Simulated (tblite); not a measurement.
A geometry optimisation, step by step.

Species: C6H4BrN3.
SMILES with atom numbers: `[Br:1][c:2]1[cH:3][cH:4][cH:5][c:6]2[n:7][n:8][nH:9][c:10]12` (hydrogens: H11 on C3; H12 on C4; H13 on C5; H14 on N9)

Computed with GFN2-xTB (tblite), gas phase: L-BFGS steps from a force-field or distance-geometry start until the largest atomic force falls under 0.01 eV/Å. 6 of its 22 geometries are shown.

Step 0: E = -753.7404 eV, largest atomic force 2.712 eV/Å
```
atom  x, y, z in Å  |  force x, y, z in eV/Å
Br1    -0.052    3.100   -0.213   -0.066   0.163  -0.019
C2     -0.342    1.210   -0.094    0.255   1.043   0.032
C3     -1.607    0.696   -0.049   -0.935   0.617  -0.162
C4     -1.794   -0.671    0.032    0.432  -1.440   0.250
C5     -0.680   -1.503    0.106   -0.935  -0.677  -0.060
C6      0.613   -0.978    0.063   -0.230  -0.530   0.097
N7      1.844   -1.536    0.102    1.904   1.930  -0.056
N8      2.734   -0.553    0.045   -1.161  -1.822   0.042
N9      2.118    0.618   -0.039   -0.077   0.845  -0.029
C10     0.785    0.407   -0.024   -0.838   0.713  -0.155
H11    -2.506    1.325   -0.098    0.679  -0.066   0.015
H12    -2.806   -1.116    0.070    0.818   0.445  -0.053
H13    -0.841   -2.575    0.181    0.218   0.200  -0.017
H14     2.533    1.575   -0.106   -0.064  -1.418   0.113
```

Step 4: E = -754.0066 eV, largest atomic force 0.365 eV/Å
```
atom  x, y, z in Å  |  force x, y, z in eV/Å
Br1    -0.060    3.134   -0.216   -0.109   0.215  -0.015
C2     -0.365    1.264   -0.090    0.298  -0.134  -0.006
C3     -1.614    0.695   -0.057   -0.071   0.222   0.024
C4     -1.764   -0.691    0.043    0.193  -0.082  -0.032
C5     -0.682   -1.542    0.102    0.007  -0.005   0.034
C6      0.598   -0.982    0.067    0.114  -0.106  -0.013
N7      1.870   -1.498    0.104   -0.213  -0.135   0.003
N8      2.714   -0.561    0.041   -0.364   0.026   0.020
N9      2.081    0.616   -0.037    0.031   0.212  -0.046
C10     0.740    0.421   -0.032   -0.048   0.078   0.026
H11    -2.482    1.335   -0.099   -0.047  -0.038  -0.009
H12    -2.763   -1.095    0.067   -0.037  -0.028   0.010
H13    -0.828   -2.602    0.182    0.089  -0.163   0.000
H14     2.555    1.504   -0.100    0.156  -0.061   0.005
```

Step 8: E = -754.0218 eV, largest atomic force 0.109 eV/Å
```
atom  x, y, z in Å  |  force x, y, z in eV/Å
Br1    -0.075    3.157   -0.217   -0.079  -0.013   0.000
C2     -0.359    1.270   -0.091   -0.070   0.057   0.000
C3     -1.610    0.702   -0.054    0.010  -0.038  -0.003
C4     -1.754   -0.691    0.041   -0.054   0.017   0.011
C5     -0.681   -1.551    0.105   -0.015   0.030  -0.011
C6      0.594   -0.984    0.066   -0.027   0.091   0.006
N7      1.854   -1.502    0.105   -0.015   0.009   0.004
N8      2.695   -0.562    0.043    0.097  -0.045  -0.004
N9      2.075    0.621   -0.041    0.084  -0.069   0.010
C10     0.736    0.425   -0.030    0.005   0.054  -0.014
H11    -2.486    1.333   -0.100    0.014  -0.051   0.002
H12    -2.755   -1.093    0.068   -0.013   0.005  -0.001
H13    -0.815   -2.618    0.182    0.041   0.026  -0.007
H14     2.579    1.493   -0.099    0.022  -0.075   0.005
```

Step 13: E = -754.0281 eV, largest atomic force 0.056 eV/Å
```
atom  x, y, z in Å  |  force x, y, z in eV/Å
Br1    -0.111    3.170   -0.219   -0.041  -0.012  -0.001
C2     -0.360    1.280   -0.091    0.005  -0.033   0.003
C3     -1.608    0.700   -0.053   -0.012  -0.010  -0.004
C4     -1.758   -0.692    0.043    0.001   0.005   0.000
C5     -0.681   -1.544    0.104   -0.002   0.010   0.000
C6      0.588   -0.967    0.067    0.010  -0.040  -0.003
N7      1.839   -1.505    0.106    0.022  -0.011   0.001
N8      2.695   -0.580    0.043   -0.016   0.013   0.000
N9      2.089    0.611   -0.041   -0.020   0.032   0.000
C10     0.743    0.440   -0.031   -0.001  -0.040   0.009
H11    -2.489    1.320   -0.100    0.005   0.036   0.001
H12    -2.760   -1.092    0.068    0.000   0.007  -0.001
H13    -0.794   -2.614    0.179   -0.004   0.036  -0.003
H14     2.607    1.473   -0.098    0.055   0.007  -0.003
```

Step 17: E = -754.0289 eV, largest atomic force 0.033 eV/Å
```
atom  x, y, z in Å  |  force x, y, z in eV/Å
Br1    -0.123    3.168   -0.219   -0.015  -0.008  -0.001
C2     -0.361    1.276   -0.090    0.003   0.008  -0.003
C3     -1.610    0.699   -0.054   -0.003   0.008   0.006
C4     -1.760   -0.691    0.043    0.003   0.001  -0.006
C5     -0.681   -1.542    0.104   -0.004  -0.011   0.002
C6      0.589   -0.969    0.067    0.006   0.015   0.000
N7      1.841   -1.506    0.106    0.002   0.009  -0.004
N8      2.695   -0.579    0.043    0.013   0.001   0.003
N9      2.090    0.612   -0.040    0.013  -0.010   0.002
C10     0.744    0.439   -0.031    0.008   0.013   0.000
H11    -2.488    1.324   -0.099    0.003   0.015  -0.001
H12    -2.761   -1.091    0.068   -0.003  -0.008   0.002
H13    -0.793   -2.610    0.178   -0.019  -0.027   0.002
H14     2.617    1.469   -0.098   -0.009  -0.006  -0.001
```

Step 21: E = -754.0290 eV, largest atomic force 0.010 eV/Å
```
atom  x, y, z in Å  |  force x, y, z in eV/Å
Br1    -0.127    3.167   -0.220   -0.005   0.008  -0.002
C2     -0.361    1.276   -0.091    0.000   0.000   0.001
C3     -1.610    0.700   -0.054    0.004  -0.006  -0.001
C4     -1.760   -0.691    0.042    0.000   0.002   0.002
C5     -0.681   -1.543    0.104   -0.002   0.000  -0.001
C6      0.589   -0.968    0.067   -0.001  -0.004   0.000
N7      1.841   -1.506    0.106   -0.001  -0.003   0.001
N8      2.696   -0.579    0.044   -0.002  -0.004   0.000
N9      2.091    0.612   -0.040   -0.001   0.001   0.001
C10     0.745    0.440   -0.030   -0.002  -0.005   0.000
H11    -2.487    1.326   -0.099    0.009  -0.002   0.001
H12    -2.761   -1.092    0.068    0.006  -0.001  -0.001
H13    -0.795   -2.611    0.178   -0.004   0.008  -0.001
H14     2.619    1.468   -0.098   -0.001   0.007  -0.001
```

**Question.** Summarise the path.

**Answer.** The energy falls by 0.2886 eV from step 0 to step 21; nine tenths of that is first reached at step 4. It falls at every step. The largest force goes from 2.712 to 0.010 eV/Å. Among the bonds N7–N8 changes most, from 1.326 to 1.262 Å; the atoms move by 0.060 Å rms after alignment.

**Question.** Follow the three bonds and two angles with the largest change from start to end.

**Answer.** 
```
step  E above end (eV)  largest force (eV/Å)  N7–N8 (Å)  N9–H14 (Å)  C4–H12 (Å)  N8–N9–H14 (°)  C10–N9–H14 (°)
   0            0.2886                 2.712      1.326       1.046       1.106          128.9           122.4
   1            0.1191                 1.037      1.257       1.016       1.091          129.5           123.2
   2            0.0820                 0.622      1.254       1.014       1.085          128.2           124.0
   3            0.0426                 0.548      1.263       1.011       1.080          125.6           125.1
   4            0.0225                 0.365      1.262       1.008       1.077          123.8           126.3
   5            0.0141                 0.227      1.264       1.004       1.079          122.8           127.3
   6            0.0108                 0.116      1.263       1.006       1.080          122.5           127.8
   7            0.0089                 0.117      1.263       1.007       1.080          122.5           128.1
   8            0.0072                 0.109      1.263       1.009       1.079          122.5           128.3
   9            0.0056                 0.110      1.262       1.010       1.078          122.6           128.3
  10            0.0040                 0.128      1.262       1.010       1.078          122.5           128.2
  11            0.0025                 0.092      1.262       1.010       1.078          122.5           128.1
  12            0.0015                 0.066      1.262       1.008       1.079          122.3           128.1
  13            0.0010                 0.056      1.262       1.007       1.079          122.1           128.2
  14            0.0007                 0.050      1.262       1.007       1.080          122.0           128.4
  15            0.0004                 0.036      1.262       1.007       1.079          121.8           128.6
  16            0.0002                 0.037      1.262       1.008       1.079          121.7           128.8
  17            0.0001                 0.033      1.262       1.008       1.079          121.6           128.9
  18            0.0001                 0.023      1.262       1.008       1.079          121.5           129.0
  19            0.0000                 0.013      1.262       1.008       1.079          121.5           128.9
  20            0.0000                 0.011      1.262       1.008       1.079          121.5           128.9
  21            0.0000                 0.010      1.262       1.008       1.079          121.6           128.9
```
